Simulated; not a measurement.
Co III, configuration [Ar] 3d7. All-electron calculation, non-relativistic Kohn-Sham, Wu-Cohen GGA, spin-polarised, spherical densities, point nucleus; open shells are filled with parallel spins first. Program: a radial shooting solver on a logarithmic mesh with Libxc functionals.

Unscreened Slater integrals over Kohn-Sham orbitals (eV). They are taken over the spin-up orbitals.

| integral | value |
|---|---|
| F0(3d,3d) | 25.255 |
| F2(3d,3d) | 11.559 |
| F4(3d,3d) | 7.1659 |
| F0(3d,3p) | 27.361 |
| F2(3d,3p) | 12.830 |
| G1(3d,3p) | 15.890 |
| G3(3d,3p) | 9.6029 |
| F0(3d,3s) | 27.877 |
| G2(3d,3s) | 12.003 |
| F0(3p,3p) | 30.038 |
| F2(3p,3p) | 15.000 |
| F0(3p,3s) | 30.641 |
| G1(3p,3s) | 20.280 |
| F0(3s,3s) | 31.299 |

Derived for the open shells (J is the average intra-shell exchange parameter used in DFT+U). 3d: Racah B = F2/49 - 5 F4/441 = 0.1546 eV, C = 35 F4/441 = 0.5687 eV, C/B = 3.68, F4/F2 = 0.620, J = (F2 + F4)/14 = 1.337 eV.

The run behind this needed 0.14 s (wall time) on one thread (processor not recorded).
